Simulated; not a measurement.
Reactions of C2H5FGeO2Si, SMILES `[OH][GeH2][C]#C[SiH](O)F`.

Calculated with an electronic-structure code (gas phase, PBE0-D4/def2-TZVP geometries, no zero-point term in ΔE). CCSD(T)/CBS is the MP2 limit (def2-TZVPP, def2-QZVPP) plus CCSD(T) − MP2 in def2-TZVPP, frozen cores. This one scheme is used for every species. DFT in def2-TZVPP. For Ge, Se outer-core shells are correlated without core-valence functions, which leaves a few kJ/mol of doubt a bond. Scalar relativity is left out up to krypton. Each species was taken in one conformer, which may not be the lowest.

```json
{"reaction": "`[OH][GeH2][C]#C[SiH](O)F` + `O[SiH](O)O` → `O[SiH](F)[Si](O)(O)O` + `C#[C][GeH2][OH]`", "MP2/CBS(def2) (eV)": "0.80", "B2PLYP (eV)": "0.76", "CCSD/CBS(def2) (eV)": "0.73", "CCSD(T)/CBS(def2) (eV)": "0.72"}
{"reaction": "`[OH][GeH2][C]#C[SiH](O)F` + `C[SiH](O)O` → `C[Si@H](O)O[Si@@H](O)F` + `C#[C][GeH2][OH]`", "MP2/CBS(def2) (eV)": "-1.00", "B2PLYP (eV)": "-0.98", "CCSD/CBS(def2) (eV)": "-1.05", "CCSD(T)/CBS(def2) (eV)": "-1.02"}
{"reaction": "`[OH][GeH2][C]#C[SiH](O)F` + H–F → `[OH][GeH2][F]` + `C#C[SiH](O)F`", "MP2/CBS(def2) (eV)": "-0.47", "B2PLYP (eV)": "-0.63", "CCSD/CBS(def2) (eV)": "-0.54", "CCSD(T)/CBS(def2) (eV)": "-0.51"}
{"reaction": "`[OH][GeH2][C]#C[SiH](O)F` + `O[SiH](O)S` → `O[SiH](O)S[SiH](O)F` + `C#[C][GeH2][OH]`", "MP2/CBS(def2) (eV)": "-0.40", "B2PLYP (eV)": "-0.30", "CCSD/CBS(def2) (eV)": "-0.34", "CCSD(T)/CBS(def2) (eV)": "-0.37"}
{"reaction": "`[OH][GeH2][C]#C[SiH](O)F` + `C[SeH]` → `C[Se][GeH2][OH]` + `C#C[SiH](O)F`", "MP2/CBS(def2) (eV)": "-0.53", "B2PLYP (eV)": "-0.47", "CCSD/CBS(def2) (eV)": "-0.49", "CCSD(T)/CBS(def2) (eV)": "-0.50"}
{"reaction": "`[OH][GeH2][C]#C[SiH](O)F` + `C=N` → `C=N[SiH](O)F` + `C#[C][GeH2][OH]`", "MP2/CBS(def2) (eV)": "-0.08", "B2PLYP (eV)": "-0.07", "CCSD/CBS(def2) (eV)": "-0.09", "CCSD(T)/CBS(def2) (eV)": "-0.07"}
{"reaction": "`[OH][GeH2][C]#C[SiH](O)F` + `NBS` → `O[SiH](F)NBS` + `C#[C][GeH2][OH]`", "MP2/CBS(def2) (eV)": "-0.22", "B2PLYP (eV)": "-0.19", "CCSD/CBS(def2) (eV)": "-0.25", "CCSD(T)/CBS(def2) (eV)": "-0.24"}
{"reaction": "`[OH][GeH2][C]#C[SiH](O)F` + `O[SiH](O)O` → `O[SiH](O)O[SiH](O)F` + `C#[C][GeH2][OH]`", "MP2/CBS(def2) (eV)": "-0.95", "B2PLYP (eV)": "-0.95", "CCSD/CBS(def2) (eV)": "-1.01", "CCSD(T)/CBS(def2) (eV)": "-0.98"}
```

Largest T1 diagnostic: 0.013, for `C=N[SiH](O)F`.

Wall times of runs on species here (2 to 14 atoms): CCSD(T)/def2-QZVPP single point (3 runs), 0.75 to 21 s each on 2 threads, plus one NVIDIA H100 GPU for one of the runs; MP2/def2-QZVPP single point (15 runs), 4.5 to 48 s each on 2 to 4 threads, plus one NVIDIA H100 GPU for 5 of the runs; CCSD(T)/def2-TZVPP single point (18 runs), 0.25 s to 4 min each on 2 to 4 threads, plus one NVIDIA H100 GPU for 6 of the runs; PBE0-D4/def2-TZVP vibrational analysis (12 runs), 1.2 s to 5.1 min each on 2 to 4 threads. They ran on various AMD EPYC, Arm Neoverse and Intel Xeon processors (where recorded). Some hosts and some GPUs were shared with other jobs. The program was a development build.
